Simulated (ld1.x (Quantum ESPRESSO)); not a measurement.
## erbium: TM pseudisation with LDA (PZ), scalar-relativistic reference atom.

erbium, norm-conserving Troullier–Martins (Kleinman–Bylander form), made with ld1.x (Quantum ESPRESSO) 7.5 (LDA (PZ), scalar-relativistic). Core [Kr] 4d10, reference 4f12 5s2 5p6 5d0 6s1 6p0 (charge +1). Waves: 5s (bound): rc 2.00 bohr; 5p (bound): rc 1.65 bohr; 5d (bound, empty): rc 3.10 bohr; 4f (bound): rc 0.65 bohr. Local part: all-electron potential smoothed inside 1.85 bohr (lloc = -2). Core correction: Bessel-smoothed model core, default radius (core density twice the valence density).

Occupied shells without a wave of their own: 6s. They enter only through the test configuration that unscreens the potential, and ld1.x also counts them in the model core charge.

All-electron outer shells of the reference configuration (LDA (PZ), scalar-relativistic, ld1.x):

| shell | level (eV) | outermost node (bohr) | outermost maximum (bohr) |
| --- | --- | --- | --- |
| 4p | -320.58 | 0.27 | 0.49 |
| 4d | -171.85 | 0.25 | 0.51 |
| 5s | -58.76 | 0.60 | 1.11 |
| 5p | -33.24 | 0.65 | 1.28 |
| 4f | -10.02 | – | 0.51 |
| 6s | -9.34 | 1.51 | 3.14 |
| 5d | -6.95 | 0.73 | 2.00 |
| 6p | -5.62 | 1.84 | 4.08 |

Problem. Does the generator finish with these settings?

Solution. No. ld1.x (Quantum ESPRESSO) 7.5 stopped with "run_pseudo: Errors in PS-KS equation": the pseudo-atom solver did not find the valence states with the expected number of nodes, which is the usual sign of a ghost state. Before that it printed "Warning: n=2, l=0 expected 1 nodes, found 2".

The calculation behind this lasted 1.5 s of wall time on one thread (processor not recorded).
